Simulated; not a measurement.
Results of a calculation; reference values are marked as such.
All-electron atom: Ds102+ in [He] 2s2 2p4 (the NIST ground configuration). Level of theory: Dirac Kohn-Sham, BLYP, spin-unpolarised, spherical densities, finite nucleus; open shells are shared between the two j in proportion to 2j + 1; Fermi nuclear charge, rms radius 6.05 fm (estimated from 0.836 A^(1/3) + 0.57 fm) (a radial shooting solver on a logarithmic mesh with Libxc functionals).

Unscreened Slater integrals over Kohn-Sham orbitals (cm^-1). Large and small components are both included. Empty in this configuration: 3s1/2.

\begin{tabular}{lr}
integral & value \\ \hline
F0(2p3/2,2p3/2) & 4519000 \\
F2(2p3/2,2p3/2) & 2140100 \\
F0(2p3/2,2p1/2) & 5180400 \\
G2(2p3/2,2p1/2) & 1903000 \\
F0(2p3/2,2s1/2) & 4653500 \\
G1(2p3/2,2s1/2) & 2629900 \\
F0(2p3/2,1s1/2) & 6201700 \\
G1(2p3/2,1s1/2) & 873460 \\
F0(2p3/2,3s1/2) & 2490400 \\
G1(2p3/2,3s1/2) & 275060 \\
F0(2p1/2,2p1/2) & 6418900 \\
F0(2p1/2,2s1/2) & 5468100 \\
G1(2p1/2,2s1/2) & 2451000 \\
F0(2p1/2,1s1/2) & 9245900 \\
G1(2p1/2,1s1/2) & 1245300 \\
F0(2p1/2,3s1/2) & 2677000 \\
G1(2p1/2,3s1/2) & 273050 \\
F0(2s1/2,2s1/2) & 4927900 \\
F0(2s1/2,1s1/2) & 7484500 \\
G0(2s1/2,1s1/2) & 1181500 \\
F0(2s1/2,3s1/2) & 2555500 \\
G0(2s1/2,3s1/2) & 292230 \\
F0(1s1/2,1s1/2) & 2.1182e+07 \\
F0(1s1/2,3s1/2) & 3192900 \\
G0(1s1/2,3s1/2) & 283450 \\
F0(3s1/2,3s1/2) & 1936100 \\
\end{tabular}

The run behind this took 0.04 s of wall time on one thread (processor not recorded).
